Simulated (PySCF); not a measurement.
These are PBE-D3(BJ)/def2-TZVP // TPSS-D3(BJ)/def2-SVP (PySCF) values and carry that method's errors. Gas-phase values, no solvent. One relaxed conformer stands for a flexible species; it need not be the lowest. 

Reference species: [Pt(CO)3(CNH)] (neutral, multiplicity 1).

| Item | Result |
|---|---|
| HOMO–LUMO gap | 4.24 eV |
| LUMO | -1.80 eV |
| HOMO | -6.04 eV |

Changed species: [Pt(CO)3(H2O)] (L = H2O; the reference has L = CNH).

**Question.** What does the change do to the HOMO–LUMO gap, LUMO and HOMO?

**Answer.** the HOMO–LUMO gap falls by 1.28 eV, to 2.96 eV; the LUMO decreases by 1.80 eV, to -3.60 eV; the HOMO decreases by 0.52 eV, to -6.56 eV.
